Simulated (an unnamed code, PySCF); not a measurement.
Gas-phase reaction R1 → P1 + P2, each structure at its B3LYP-D3(BJ)/def2-TZVP stationary point, reached from a drawn start (curvature not checked).
R1: CH6GeO3 (SMILES [CH3][Ge]([OH])([OH])[OH]), charge 0, multiplicity 1.
P1, CH3 (SMILES [CH3]) (charge 0, multiplicity 2):
```xyz
4

C      0.000     0.000     0.000
H      1.068    -0.147     0.029
H     -0.661    -0.852    -0.043
H     -0.407     0.999     0.013
```
P2: GeH3O3 (SMILES [OH][Ge]([OH])[OH]), charge 0, multiplicity 2.

P less R. No zero-point or thermal terms; singlets are restricted closed shells; open shells are unrestricted; no spin–orbit coupling. One arrangement of each flexible species, with no search for the lowest.

Correlated levels freeze the cores. In cc and def2 sets filled d and f shells under p-block atoms count as core.

Programs: the unnamed code with Gaussian orbitals; PySCF for the D3/D4 terms. Each number belongs to the level named beside it.

```
level                reaction energy (eV)
-------------------  --------------------
HF/cc-pVDZ                          2.871
HF/cc-pVTZ                          2.835
HF/cc-pVQZ                          2.811
PBE-D4/def2-TZVPP                   3.572
B3LYP-D4/def2-TZVPP                 3.533
PBE0-D4/def2-TZVPP                  3.692
wB97X-V/def2-TZVPP                  3.870
wB97M-V/def2-TZVPP                  3.792
B2PLYP/def2-TZVPP                       …
```

Question: What belongs in the gaps?

Answer: 
- B2PLYP/def2-TZVPP, reaction energy (eV): 3.602
